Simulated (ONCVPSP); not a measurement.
PBE ONCV dataset for indium (In), non-relativistic all-electron reference.

In (Z = 49), optimised norm-conserving Vanderbilt (ONCV), made with ONCVPSP 4.0.1 (PBE, non-relativistic). Core [Kr], reference 4d10 5s2 5p1. Waves: 5s: rc 1.70 bohr, ncon 4, nbas 9, qcut 3.6 1/bohr, 2 projectors, debl 1 Ha; 5p: rc 2.05 bohr, ncon 3, nbas 6, qcut 3.8 1/bohr, 2 projectors, debl 1.7 Ha; 4d: rc 1.40 bohr, ncon 4, nbas 9, qcut 11.9 1/bohr, 1 projector. Local part: polynomial inside 0.85 bohr (lpopt 5, dvloc0 0 Ha). Core correction: Teter function, fcfact 3.5, rcfact 1.1.

(1) Does the generator finish with these settings?

Results:

(1) No. ONCVPSP 4.0.1 stopped with "optimize: ERROR ps0norm > uunorm, code will stop": the continuity conditions at rc already need more norm inside rc than the all-electron wave has, so norm conservation cannot be met. It happened in the s channel.

Cost: the ONCVPSP run behind this lasted 0.38 s of wall time on one thread (processor not recorded).
